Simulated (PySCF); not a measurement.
Constitutional and geometric isomers with formula CH8N2Si. Isolated molecules, 0 K electronic values unless said otherwise. One relaxed conformer stands for each flexible species; it need not be the lowest. Strings in code marks are SMILES.

The HOMO from two functionals at the same geometries (B3LYP-D3(BJ)/def2-TZVP), both in PySCF: PBE-D3(BJ)/def2-TZVP and B3LYP-D3(BJ)/def2-TZVP. B3LYP has the VWN-RPA correlation part, as in Gaussian. 

```json
[
 {"species": "`CN[SiH2]N`", "B3LYP-D3(BJ)/def2-TZVP (eV)": "-6.39"},
 {"species": "`NC([SiH3])N`", "B3LYP-D3(BJ)/def2-TZVP (eV)": "-6.64"},
 {"species": "`C([SiH2]N)N`", "B3LYP-D3(BJ)/def2-TZVP (eV)": "-6.13"},
 {"species": "`[SiH3]NCN`", "B3LYP-D3(BJ)/def2-TZVP (eV)": "-6.54"}
]
```

Q: What does PBE-D3(BJ)/def2-TZVP give for each?

A: 
- `CN[SiH2]N`: -5.25
- `NC([SiH3])N`: -5.42
- `C([SiH2]N)N`: -4.97
- `[SiH3]NCN`: -5.37
Over these rows, drawn at random from the members with no instability flagged (it was tested for open shells, ions and some series alone), PBE minus B3LYP-D3(BJ): mean +1.17 eV, from +1.14 eV to +1.22 eV.
